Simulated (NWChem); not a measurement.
```
        SMILES  formula       geometry optimised at
-  -----------  -------  --------------------------
A   C[SiH](N)F  CH6FNSi  B3LYP/6-31G* (spherical d)
B    O=CCC(F)F  C3H4F2O  B3LYP/6-31G* (spherical d)
C  C=C/N=C\C#N   C4H4N2  B3LYP/6-31G* (spherical d)
D     c1ncccn1   C4H4N2  B3LYP/6-31G* (spherical d)
```

### Question
Rank by solvation free energy in water, lowest first, as NWChem gives it at B3LYP/6-31G* with SMD on gas-phase geometries. Flexible species stand in one conformer each, which need not be the lowest.

### Answer
D (-6.4 kcal/mol), B (-4.1 kcal/mol), C (-2.9 kcal/mol), A (-1.7 kcal/mol)
